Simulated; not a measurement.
Reaction (substitution at a C–O bond): `CO[SiH2][Se]C` + `BNCC` → `BN(C)CC` + `C[Se][SiH2]O`

Gas-phase electronic energies from the program, PBE0-D4/def2-TZVP geometries. CCSD(T)/CBS adds triple-zeta CCSD(T) − MP2 to the extrapolated MP2 energy (def2 sets, frozen cores). Functionals use def2-TZVPP. B3LYP here is the variant with VWN-RPA as its local correlation; programs differ in this. For Se outer-core shells are correlated without core-valence functions, which leaves a few kJ/mol of doubt a bond. Scalar relativity is left out up to krypton. One conformer a species, not always the lowest.

`CO[SiH2][Se]C`:

Z-matrix (Å, degrees):
```
C
O 1 1.408
H 1 1.097 2 111.6
H 1 1.091 2 108.2 3 -119.3
H 1 1.096 2 111.0 3 121.6
Si 2 1.639 1 123.2 3 -57.1
Se 6 2.268 2 114.9 1 -55.2
H 6 1.478 2 105.5 1 -174.1
H 6 1.490 2 109.8 1 64.0
C 7 1.960 6 97.8 2 87.6
H 10 1.088 7 110.6 6 -79.0
H 10 1.088 7 106.6 6 161.9
H 10 1.088 7 109.9 6 43.3
```

`BNCC`:

Cartesian coordinates in Å:
```
B -1.254 0.769 1.367
N -0.392 0.799 0.287
C 0.739 -0.073 0.047
C 0.575 -0.912 -1.207
H -2.156 1.555 1.410
H -1.074 -0.042 2.231
H -0.544 1.474 -0.448
H 0.845 -0.716 0.923
H 1.657 0.523 -0.025
H 0.461 -0.280 -2.092
H 1.450 -1.548 -1.363
H -0.308 -1.549 -1.132
```

`BN(C)CC`:

Cartesian coordinates in Å:
```
B -1.074 -0.795 -0.963
N -0.248 -0.523 0.116
C -0.122 -1.433 1.234
C 0.585 0.656 0.292
C 0.520 1.676 -0.819
H -1.164 -0.031 -1.876
H -1.696 -1.819 -0.951
H -0.421 -0.946 2.169
H -0.753 -2.305 1.074
H 0.916 -1.765 1.352
H 1.624 0.322 0.422
H 0.305 1.131 1.242
H 1.180 2.511 -0.574
H -0.491 2.067 -0.948
H 0.841 1.255 -1.773
```

`C[Se][SiH2]O`:

Z-matrix (Å, degrees):
```
C
Se 1 1.959
H 1 1.088 2 109.8
H 1 1.088 2 110.2 3 -122.4
H 1 1.088 2 106.5 3 118.7
Si 2 2.251 1 96.6 3 59.9
O 6 1.649 2 110.4 1 -62.2
H 6 1.484 2 105.3 1 176.8
H 6 1.490 2 111.0 1 57.4
H 7 0.958 6 116.6 2 140.6
```

CCSD(T)/CBS gives -22.9 kJ/mol.

Task: Another level gave -19.1 kJ/mol. Which?
A. PBE0/def2-TZVPP
B. B3LYP-D4/def2-TZVPP
C. MP2/def2-TZVPP
D. HF/def2-TZVPP

Result: A. PBE0 -19.1, B3LYP-D4 -14.0, HF/def2-TZVPP -6.2, MP2/def2-TZVPP -25.7 kJ/mol.

Largest T1 diagnostic among the species: 0.012.

In def2-TZVPP, CCSD(T) changes the Hartree–Fock value by −15.4 kJ/mol (the triples alone add −1.5 kJ/mol) and MP2 changes it by −19.5 kJ/mol.

CCSD(T)/CBS has its own doubt, a few kJ/mol and more with outer-core shells, so smaller differences from it don't rank the levels.

Wall times of runs on species here (10 to 15 atoms): PBE0-D4/def2-TZVPP single point (4 runs), 2.5 to 10 s each on 2 to 4 threads, plus one NVIDIA H100 GPU for one of the runs; B3LYP-D4/def2-TZVPP single point (4 runs), 2.3 to 17 s each on 2 to 4 threads, plus one NVIDIA H100 GPU for one of the runs; PBE0-D4/def2-TZVP relaxation (4 runs), 28 to 65 s each on 2 to 4 threads, plus one NVIDIA H100 GPU for one of the runs; CCSD(T)/def2-TZVPP single point (4 runs), 5.5 s to 14 min each on 2 to 4 threads, plus one NVIDIA H100 GPU for one of the runs; PBE0-D4/def2-TZVP vibrational analysis (2 runs), 2.9 to 17 min each on 2 to 4 threads. They ran on various AMD EPYC, Arm Neoverse and Intel Xeon processors (where recorded). Some hosts and some GPUs were shared, and the program was a development build.
